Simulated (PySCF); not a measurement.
## PBE0 on Cf⁺ (californium, charge +1)

Configuration: [Rn] 5f10 7s1, one real determinant. All numbers are calculated (PySCF 2.14, the spin-free X2C one-electron Hamiltonian (Gaussian nucleus), in cc-pVDZ-X2C).

- Total energy: -32944.62 hartree
- One-electron energy: -44610.85 hartree
- Hartree (Coulomb) energy: 12214.79 hartree
- Exchange-correlation energy: -548.56 hartree
- ⟨S²⟩: 8.7516
- ⟨L²⟩: 34.012
- Sum of ⟨r⟩: 53.82 bohr
- Sum of ⟨r²⟩: 69.23 bohr²
- Traceless quadrupole moment −½Σ⟨3z² − r²⟩ along its main axis: -0.0241 e·bohr²
- Langevin diamagnetic susceptibility: -54.8 ×10⁻⁶ cm³/mol
- Time after the integrals: about 9 core-seconds

```csv
shell,electrons,mean orbital energy (hartree),spread (hartree),"rms radius, mean of both spins (bohr)"
1s α,1,-4959.33406,0,0.0138
1s β,1,-4959.33313,0,0.0138
2s α,1,-951.93851,0,0.0561
2s β,1,-951.93697,0,0.0561
2p α,3,-780.93497,0.00091,0.0538
2p β,3,-780.93362,0.00084,0.0538
3s α,1,-246.24478,0,0.143
3s β,1,-246.22210,0,0.143
3p α,3,-199.09960,0.00432,0.150
3p β,3,-199.07494,0.00294,0.150
3d α,5,-158.49143,0.00557,0.138
3d β,5,-158.46862,0.00235,0.138
4s α,1,-65.61565,0,0.307
4s β,1,-65.60053,0,0.307
4p α,3,-50.08716,0.00681,0.333
4p β,3,-50.07421,0.00613,0.333
4d α,5,-34.73856,0.00973,0.348
4d β,5,-34.72387,0.00737,0.348
4f α,7,-19.50947,0.01346,0.340
4f β,7,-19.48205,0.02478,0.340
5s α,1,-15.29350,0,0.626
5s β,1,-15.21717,0,0.626
5p α,3,-10.30625,0.01407,0.705
5p β,3,-10.20654,0.00805,0.705
5d α,5,-5.11530,0.02422,0.827
5d β,5,-4.98206,0.00988,0.827
6s α,1,-2.44126,0,1.39
6s β,1,-2.34513,0,1.39
6p α,3,-1.24081,0.00912,1.75
6p β,3,-1.16912,0.00432,1.75
5f α,7,-0.49960,0.03472,1.32
5f β,3,-0.42154,0.00633,1.32
7s α,1,-0.37547,0,3.86
```

⟨L²⟩ = 34.01 against 42 for a pure I term, so this real determinant mixes terms. Spin-orbit coupling, absent here, splits the open shell strongly.

Densities and radii are taken from the X2C orbitals without a picture-change correction, which distorts them close to the nucleus.
